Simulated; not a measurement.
Reactions of CH7BSi2 (`[SiH3]B1C[SiH2]1`).

Gas-phase electronic energies from the program, PBE0-D4/def2-TZVP geometries. CCSD(T)/CBS is the MP2 limit (def2-TZVPP, def2-QZVPP) plus CCSD(T) − MP2 in def2-TZVPP, frozen cores. This one scheme is used for every species. DFT in def2-TZVPP. Elements past krypton have def2 core potentials. For As, Ge, I outer-core shells are correlated without core-valence functions, which leaves a few kJ/mol of doubt a bond. Scalar relativity is left out up to krypton. Each species was taken in one conformer, which may not be the lowest.

```tsv
reaction	CCSD(T)/CBS(def2) (kcal/mol)
`[SiH3]B1C[SiH2]1` + HI → `IB1C[SiH2]1` + SiH₄	?
`[SiH3]B1C[SiH2]1` → `B1C[SiH2]1` + `[SiH2]`	57.2
`[SiH3]B1C[SiH2]1` + `O[SiH](Cl)[GeH3]` → `ClB1C[SiH2]1` + `O[SiH]([SiH3])[GeH3]`	7.6
`[SiH3]B1C[SiH2]1` + H₂ → `B1C[SiH2]1` + SiH₄	-3.9
`[SiH3]B1C[SiH2]1` + `[SiH3]C[AsH2]` → `[SiH3]C[AsH][SiH3]` + `B1C[SiH2]1`	-5.6
`[SiH3]B1C[SiH2]1` + `OC1=CS1` → `[SiH3]OC1=CS1` + `B1C[SiH2]1`	?
`[SiH3]B1C[SiH2]1` → `CB1[SiH2][SiH2]1`	-4.4
`[SiH3]B1C[SiH2]1` → `BC1[SiH2][SiH2]1`	-18.0
`[SiH3]B1C[SiH2]1` + CH₃OH → `COB1C[SiH2]1` + SiH₄	?
`[SiH3]B1C[SiH2]1` + PH₃ → `PB1C[SiH2]1` + SiH₄	-6.6
```

Fill in the missing values. (An estimate is asked.)

The program gave: `[SiH3]B1C[SiH2]1` + HI → `IB1C[SiH2]1` + SiH₄: -17.0 kcal/mol; `[SiH3]B1C[SiH2]1` + `OC1=CS1` → `[SiH3]OC1=CS1` + `B1C[SiH2]1`: -21.4 kcal/mol; `[SiH3]B1C[SiH2]1` + CH₃OH → `COB1C[SiH2]1` + SiH₄: -30.4 kcal/mol.

Largest T1 diagnostic: 0.017, for `PB1C[SiH2]1`.

Wall times of runs on species here (2 to 13 atoms): PBE0-D4/def2-TZVPP single point (20 runs), 0.05 to 7.5 s each; MP2/def2-QZVPP single point (14 runs), 11 to 47 s each; PBE0-D4/def2-TZVP relaxation (20 runs), 0.15 to 89 s each; CCSD(T)/def2-TZVPP single point (20 runs), 0.1 s to 7.2 min each. They ran on 2 to 4 threads of various Arm Neoverse and Intel Xeon processors (where recorded). Some hosts were shared, and the program was a development build.
